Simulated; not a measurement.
Final energies of Sn(OH)3 ([OH][Sn]([OH])[OH]) in kcal/mol relative to the state "doublet", each level at its own relaxed geometry (unnamed code in def2-TZVP with def2 ECPs; the program runs unrestricted). An optimiser finds the nearest stationary point, so a lower structure may exist.

The multiplicity alone is fixed; the levels may sit in different spatial states of the open shells.

The structure taken as zero, at PBE0/def2-TZVP with def2 ECPs:

```xyz
7

Sn     0.2811     0.5621     0.3908
O      1.4861    -0.0493    -1.0458
H      2.0480    -0.7798    -0.7680
O     -0.0920    -1.0284     1.4955
H     -1.0010    -1.0514     1.8114
O     -1.4232     1.0174    -0.4910
H     -1.2990     1.3295    -1.3930
```
Charge 0, spin multiplicity 2.

```tsv
state	ends at PBE0 as	PBE	r2SCAN	B3LYP (VWN5)	PBE0
doublet	bonds of the start, pyramidal, angles summing to 318° (C3)	0.0	0.0	0.0	0.0
quartet	bonds of the start, T-shaped and slightly pyramidal (C1)	90.0	94.6	94.4	95.1
```

Spin–orbit coupling is left out, which matters for heavy atoms.
quartet at PBE0: On the way the run lingered on a plateau 10.9 kcal/mol above its end.
